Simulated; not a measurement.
No, configuration [Rn] 5f14 7s2. Method: non-relativistic Kohn-Sham, PBE, spin-polarised, spherical densities, point nucleus; relativity is left out, which matters for an element this heavy; computed with a radial shooting solver on a logarithmic mesh with Libxc functionals.

Radial electron density D(r) = 4 pi r^2 rho(r):

| r (bohr) | D(r) (e/bohr) |
|---|---|
| 0.0004924 | 2.118 |
| 0.0006835 | 3.925 |
| 0.0009489 | 7.166 |
| 0.001317 | 12.81 |
| 0.001829 | 22.24 |
| 0.002538 | 37.10 |
| 0.003524 | 58.52 |
| 0.004853 | 84.86 |
| 0.006736 | 112.3 |
| 0.009352 | 130.4 |
| 0.01298 | 131.5 |
| 0.01802 | 124.3 |
| 0.02502 | 136.4 |
| 0.03473 | 175.0 |
| 0.04821 | 192.8 |
| 0.06692 | 171.1 |
| 0.0929 | 180.8 |
| 0.129 | 185.7 |
| 0.179 | 137.6 |
| 0.2465 | 148.0 |
| 0.3422 | 106.5 |
| 0.4751 | 52.89 |
| 0.6595 | 56.45 |
| 0.9156 | 32.52 |
| 1.271 | 15.68 |
| 1.764 | 7.379 |
| 2.449 | 2.091 |
| 3.4 | 0.7304 |
| 4.72 | 0.4941 |
| 6.552 | 0.1762 |
| 9.096 | 0.02376 |
| 12.63 | 0.0009374 |

D(r) has 5 maxima, at r = 0.0112, 0.0456, 0.113, 0.259, 0.619 bohr, and minima at 0.0186, 0.0743, 0.194, 0.491 bohr, inside which lie 1.88, 11.41, 31.46, 62.04 electrons.

Time and hardware: the calculation behind this needed 0.52 s of wall time on one thread (processor not recorded).
